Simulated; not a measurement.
```yaml
crystal:
  periodic: [true, true, true]
  atoms:
    - {symbol: C, position_ang: [2.774629, -0.418036, -1.666768]}
    - {symbol: C, position_ang: [1.743559, -0.261028, -1.054084]}
    - {symbol: In, position_ang: [-0.009037, -0.001840, 0.058730]}
    - {symbol: C, position_ang: [-0.053935, -0.262713, 2.173870]}
    - {symbol: C, position_ang: [-1.701407, 0.523192, -1.052280]}
    - {symbol: C, position_ang: [-2.700277, 0.827377, -1.662859]}
    - {symbol: H, position_ang: [3.678922, -0.554401, -2.215465]}
    - {symbol: H, position_ang: [0.108151, -1.315505, 2.411947]}
    - {symbol: H, position_ang: [-1.012994, 0.052473, 2.582071]}
    - {symbol: H, position_ang: [0.748103, 0.315146, 2.634672]}
    - {symbol: H, position_ang: [-3.575704, 1.095344, -2.209834]}
basis:
  gaussian: {orbitals: STO-3G}
hamiltonian: {xc: {name: RPBE}, dispersion: d4}
output: {forces: true}
```

```sh
$ dft run in.yaml --threads 4 --pin off --events-out ev --progress --plain --max-ram 10444MiB
```

It prints (some lines left out):

```
Error: YAML parse error: error: line 2 column 3: crystal: missing field `lattice` (a structure is typed as `lattice` and `atoms`, a molecule's as `atoms` in Å alone, or read from a run's directory, `checkpoint`)
 --> <input>:2:3
1 | crystal:
2 |   periodic: [true, true, true]
3 |   atoms:
4 |     - {symbol: C, position_ang: [2.774629, -0.418036, -1.666768]}
```

What is wrong with this run?

The molecule is marked periodic without a cell. The program refused the input.
